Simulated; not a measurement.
Compare A (`BC(C)(C)O`) with its isomer B (`BCCOC`).

Gas-phase electronic energies from the program, PBE0-D4/def2-TZVP geometries. CBS: MP2 limit from def2 TZ/QZ plus the TZ coupled-cluster correction, frozen cores. Functionals use def2-TZVPP. B3LYP here is the variant with VWN-RPA as its local correlation; programs differ in this. Each species was taken in one conformer, which may not be the lowest. Close contacts that the SMILES don't draw, and that count in the energies: O···B 1.66 Å in `BC(C)(C)O`.

A:

```xyz
14

B    -1.561    0.232    0.174
C    -0.052   -0.076   -0.039
C     0.897   -0.226    1.112
C     0.465   -0.593   -1.347
O    -0.440    1.391   -0.237
H    -2.336    0.080   -0.725
H    -1.957    0.415    1.292
H     0.502    0.229    2.024
H     1.885    0.193    0.891
H     1.030   -1.291    1.321
H     0.519   -1.684   -1.294
H    -0.209   -0.333   -2.163
H     1.467   -0.214   -1.573
H    -0.210    1.876    0.564
```

B:

```xyz
14

B    -0.5072    0.8466   -2.3262
C     0.0464   -0.1845   -1.3104
C    -0.0694    0.1597    0.1533
O     0.4690   -0.8830    0.9258
C     0.3933   -0.6249    2.2989
H    -1.0231    1.8724   -1.9783
H    -0.4258    0.6207   -3.4994
H    -0.4501   -1.1468   -1.5111
H     1.0962   -0.3899   -1.5690
H     0.4625    1.1003    0.3685
H    -1.1245    0.3234    0.4254
H     0.9513    0.2825    2.5712
H    -0.6476   -0.4996    2.6300
H     0.8291   -1.4769    2.8213
```

Task: Which is lower in electronic energy at CCSD(T)/CBS, and by how much? (Estimate.)

Result: The calculation gave: A, by 15.5 kcal/mol.

Task: Give E(B) − E(A) in kcal/mol with r2SCAN-D4, CCSD(T)/def2-TZVPP, B3LYP-D4, CCSD/def2-TZVPP, HF/def2-TZVPP, BLYP-D4, LDA (SPW92). (Best estimate.)

Result: Computed: r2SCAN-D4 16.3, CCSD(T)/def2-TZVPP 15.5, B3LYP-D4 12.8, CCSD/def2-TZVPP 13.6, HF/def2-TZVPP 3.5, BLYP-D4 13.6, LDA (SPW92) 20.8. None reverses the order clearly.

Task: Does the order hold for the free energy at 298.15 K (harmonic terms from PBE0-D4)? (An estimate is asked.)

Result: Computed: Yes: G(B) − G(A) = +12.5 kcal/mol, for one conformer each. Modes under 60 cm⁻¹, often nearly free rotors, make the harmonic entropy too high.

Largest T1 diagnostic: 0.011.

From r2SCAN to r2SCAN0 (25 % exact exchange), in def2-TZVPP and without D4, E(B) − E(A) moves by −1.0 kcal/mol. In def2-TZVPP, CCSD(T) changes the Hartree–Fock value by +11.9 kcal/mol (the triples alone add +1.8 kcal/mol) and MP2 changes it by +13.9 kcal/mol.

Wall times of runs on species here (14 atoms): BLYP-D4/def2-TZVPP single point (2 runs), 0.95 to 1.9 s each; PBE0-D4/def2-TZVPP single point (2 runs), 1.2 to 2.3 s each; r2SCAN-D4/def2-TZVPP single point (2 runs), 1.8 to 3.6 s each; PBE0-D4/def2-TZVP relaxation (2 runs), 11 to 18 s each; CCSD(T)/def2-TZVPP single point (2 runs), 64 s to 2 min each; PBE0-D4/def2-TZVP vibrational analysis (2 runs), 76 s to 2.5 min each. They ran on 4 threads of AMD EPYC 9R45 or Intel Xeon at 2.6 GHz. The hosts were shared with other jobs. The program was a development build.
